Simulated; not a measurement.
C3H8BNO (`BNCOC=C`), relaxed with RKS PBE-D4/def2-SVP from a rough embedded geometry. The force threshold is 0.03 eV/Å; the program also tests the step.

Total charge 0; spin multiplicity 1.

Start:

```xyz
14

B    -0.225   -2.703    0.392
N     0.129   -1.694   -0.644
C    -0.023   -0.394   -0.057
O     0.256    0.682   -1.056
C     0.257    2.013   -0.818
C    -0.140    2.547    0.347
H    -1.352   -2.825    0.790
H     0.555   -3.524    0.711
H     1.102   -1.816   -0.850
H     0.612   -0.243    0.850
H    -1.109   -0.225    0.276
H     0.500    2.679   -1.614
H    -0.137    3.576    0.450
H    -0.425    1.927    1.222
```

Task: How much energy does the relaxation release, and in how many steps? (Estimate.)

Result: the program gave: 32.67 kcal/mol, in 13 steps, 1 of them rejected.

Task: Which bonds change most? (Best estimate.)

Result: the program gave: B1–N2 from 1.490 to 1.402 Å; C3–O4 from 1.495 to 1.428 Å; C6–H13 from 1.034 to 1.098 Å; B1–H8 from 1.176 to 1.215 Å.

Task: Give the relaxed structure. (An estimate is asked.)

Result: Computed: 
```xyz
14

B    -0.376   -2.721    0.051
N     0.520   -1.644    0.001
C     0.219   -0.274    0.288
O     0.255    0.469   -0.930
C     0.044    1.806   -0.839
C    -0.235    2.538    0.260
H    -1.522   -2.508    0.403
H     0.025   -3.829   -0.248
H     1.483   -1.795   -0.314
H     0.961    0.170    0.996
H    -0.791   -0.214    0.750
H     0.126    2.267   -1.838
H    -0.373    3.622    0.150
H    -0.336    2.114    1.269
```
